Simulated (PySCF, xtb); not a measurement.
C2H8GeO, SMILES C[CH2][GeH2][OH]. The values are those of a single conformer.

Harmonic wavenumbers (cm⁻¹) from GFN2-xTB (xtb) at its own minimum, in rising order: 54, 156, 198, 230, 252, 437, 541, 570, 617, 669, 744, 801, 825, 965, 1005, 1064, 1231, 1258, 1414, 1464, 1499, 1507, 1870, 2005, 2957, 2987, 3000, 3006, 3016, 3652.

Q: What does PBE0-D3(BJ)/def2-SVP run with PySCF give at its own minimum? (The exact figures need the calculation; the answer reports its results.)

A: 64, 105, 159, 221, 278, 481, 587, 655, 699, 718, 807, 861, 914, 968, 984, 1066, 1243, 1250, 1389, 1432, 1474, 1477, 2114, 2172, 3046, 3067, 3122, 3136, 3143, 3921. Paired by order, the mean absolute difference is 68 cm⁻¹ and the zero-point energies are 57.2 and 59.4 kcal/mol.
